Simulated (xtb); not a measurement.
xtb input (GFN2-xTB) for a single point on LuF3 as a triplet, an excited spin state (the ground state is a closed-shell singlet):

```bash
xtb mol.xyz --gfn 2 --sp --chrg 0 --uhf 2
```
mol.xyz:
```
4

Lu     0.00101534    -0.00048698     0.00041153
F     -1.75146815    -1.05049730     0.08362501
F      0.01051017     1.88550886    -0.78925551
F      1.73294808    -0.83116979     0.70238400
```

Output:

```
           -------------------------------------------------
          |                Calculation Setup                |
           -------------------------------------------------

           -------------------------------------------------
          |                 G F N 2 - x T B                 |
           -------------------------------------------------

        Reference                      10.1021/acs.jctc.8b01176
      * Hamiltonian:
        H0-scaling (s, p, d)           1.850000    2.230000    2.230000
        zeta-weighting                 0.500000
      * Dispersion:
        s8                             2.700000
        a1                             0.520000
        a2                             5.000000
        s9                             5.000000
      * Repulsion:
        kExp                           1.500000    1.000000
        rExp                           1.000000
      * Coulomb:
        alpha                          2.000000
        third order                    shell-resolved
        anisotropic                    true
        a3                             3.000000
        a5                             4.000000
        cn-shift                       1.200000
        cn-exp                         4.000000
        max-rad                        5.000000

          ...................................................
          :                      SETUP                      :
          :.................................................:
          :  # basis functions                  22          :
          :  # atomic orbitals                  21          :
          :  # shells                            9          :
          :  # electrons                        24          :
          :  max. iterations                   250          :
          :  Hamiltonian                  GFN2-xTB          :
          :  restarted?                      false          :
          :  GBSA solvation                  false          :
          :  PC potential                    false          :
          :  electronic temp.          300.0000000     K    :
          :  accuracy                    1.0000000          :
          :  -> integral cutoff          0.2500000E+02      :
          :  -> integral neglect         0.1000000E-07      :
          :  -> SCF convergence          0.1000000E-05 Eh   :
          :  -> wf. convergence          0.1000000E-03 e    :
          :  Broyden damping             0.4000000          :
          :  net charge                          0          :
          :  unpaired electrons                  2          :
          ...................................................

 iter      E             dE          RMSdq      gap      omega  full diag
   1      3.4056630  0.340566E+01  0.561E+01    0.09       0.0  T
   2    -13.9963736 -0.174020E+02  0.222E+01    0.00       1.0  T
   3    -14.4471675 -0.450794E+00  0.177E+01    0.03       1.0  T
   4    -14.6564581 -0.209291E+00  0.170E+01    0.00       1.0  T
   5    -14.6833945 -0.269364E-01  0.162E+01    0.00       1.0  T
   6    -14.6054574  0.779372E-01  0.165E+01    0.00       1.0  T
[...]

 transition dipole moment (au) for excitation:          12          13
     X       Y       Z
   0.0001   0.0001  -0.0000  total (au/Debye):    0.000   0.000
 dE (eV)             :    4.779
 oscillator strength :  0.16928E-08

 SCC (total)                   0 d,  0 h,  0 min,  0.023 sec
 SCC setup                      ...        0 min,  0.000 sec (  0.678%)
 Dispersion                     ...        0 min,  0.000 sec (  0.174%)
 classical contributions        ...        0 min,  0.000 sec (  0.125%)
 integral evaluation            ...        0 min,  0.001 sec (  4.944%)
 iterations                     ...        0 min,  0.019 sec ( 81.143%)
 molecular gradient             ...        0 min,  0.001 sec (  6.067%)
 printout                       ...        0 min,  0.002 sec (  6.783%)

         :::::::::::::::::::::::::::::::::::::::::::::::::::::
         ::                     SUMMARY                     ::
         :::::::::::::::::::::::::::::::::::::::::::::::::::::
         :: total energy             -15.240906192214 Eh    ::
         :: gradient norm              0.022674296896 Eh/a0 ::
         :: HOMO-LUMO gap              0.362325191422 eV    ::
         ::.................................................::
         :: SCC energy               -15.246192154070 Eh    ::
         :: -> isotropic ES            0.062668514859 Eh    ::
         :: -> anisotropic ES          0.001911091258 Eh    ::
         :: -> anisotropic XC         -0.002458559035 Eh    ::
         :: -> dispersion             -0.001084655106 Eh    ::
         :: repulsion energy           0.005285961856 Eh    ::
         :: add. restraining           0.000000000000 Eh    ::
         :: total charge               0.000000000001 e     ::
         :::::::::::::::::::::::::::::::::::::::::::::::::::::

           -------------------------------------------------
          |                Property Printout                |
           -------------------------------------------------

    * Orbital Energies and Occupations

         #    Occupation            Energy/Eh            Energy/eV
      -------------------------------------------------------------
         1        2.0000           -0.8967650             -24.4022
         2        2.0000           -0.8963206             -24.3901
         3        2.0000           -0.8637488             -23.5038
         4        2.0000           -0.5622312             -15.2991
         5        2.0000           -0.5606106             -15.2550
         6        1.9989           -0.5470623             -14.8863
         7        1.9988           -0.5470050             -14.8848
         8        1.9231           -0.5429733             -14.7751
         9        1.9228           -0.5429698             -14.7750
        10        1.7263           -0.5415393             -14.7360
        11        1.7253           -0.5415346             -14.7359
Note: The following floating-point exceptions are signalling: IEEE_UNDERFLOW_FLAG IEEE_DENORMAL
normal termination of xtb
        12        1.7048           -0.5414391             -14.7333
        13        0.9987           -0.3658256              -9.9546 (HOMO)
        14        0.0006           -0.3525104              -9.5923 (LUMO)
        15        0.0006           -0.3524954              -9.5919
        16                         -0.3396550              -9.2425
        17                         -0.3394192              -9.2361
        18                         -0.2106870              -5.7331
        19                         -0.1736931              -4.7264
        20                          0.2518039               6.8519
        21                          0.2556192               6.9558
      -------------------------------------------------------------
                  HL-Gap            0.0133152 Eh            0.3623 eV
             Fermi-level           -0.4500530 Eh          -12.2466 eV

     #   Z          covCN         q      C6AA      α(0)
     1  71 Lu       1.900     0.542   240.101    32.987
     2   9 F        0.633    -0.181    11.068     3.926
     3   9 F        0.633    -0.181    11.068     3.926
     4   9 F        0.633    -0.181    11.068     3.926

 Mol. C6AA /au·bohr⁶  :        611.029977
 Mol. C8AA /au·bohr⁸  :      61156.007141
 Mol. α(0) /au        :         44.764243

Wiberg/Mayer (AO) data.
largest (>0.10) Wiberg bond orders for each atom

 ---------------------------------------------------------------------------
     #   Z sym  total        # sym  WBO       # sym  WBO       # sym  WBO
 ---------------------------------------------------------------------------
     1  71 Lu   2.393 --     3 F    0.798     2 F    0.798     4 F    0.797
     2   9 F    0.888 --     1 Lu   0.798
     3   9 F    0.888 --     1 Lu   0.798
     4   9 F    0.887 --     1 Lu   0.797
 ---------------------------------------------------------------------------

Topologies differ in total number of bonds
Writing topology from bond orders to xtbtopo.mol

molecular dipole:
                 x           y           z       tot (Debye)
 q only:        0.004      -0.002       0.002
   full:        0.008      -0.004       0.003       0.024
molecular quadrupole (traceless):
                xx          xy          yy          xz          yz          zz
 q only:       -1.829      -0.406      -1.131      -1.028       2.090       2.960
  q+dip:       -2.097      -0.463      -1.294      -1.179       2.395       3.391
   full:       -3.279      -0.713      -2.013      -1.846       3.737       5.292

           -------------------------------------------------
          | TOTAL ENERGY              -15.240906192214 Eh   |
          | GRADIENT NORM               0.022674296896 Eh/α |
          | HOMO-LUMO GAP               0.362325191422 eV   |
           -------------------------------------------------

------------------------------------------------------------------------
------------------------------------------------------------------------
 total:
 SCF:
```
